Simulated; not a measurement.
Species: the radon ion Rn+. Configuration: [Hg] 6p5. Method: scalar-relativistic Kohn-Sham, BLYP, spin-unpolarised, spherical densities, finite nucleus; Fermi nuclear charge, rms radius 5.6915 fm; computed with a radial shooting solver on a logarithmic mesh with Libxc functionals.

X-ray form factor f0, the Fourier transform of the density (f0(0) = 85):

sin(theta)/lambda (1/angstrom),f0 (electrons)
0.05,83.838
0.1,80.758
0.15,76.651
0.2,72.317
0.25,68.185
0.3,64.375
0.4,57.607
0.5,51.721
0.6,46.612
0.8,38.483
1,32.333
1.25,26.274
1.5,21.629
2,16.060

Run time: the calculation behind this took 0.21 s (wall time) on one thread (processor not recorded).
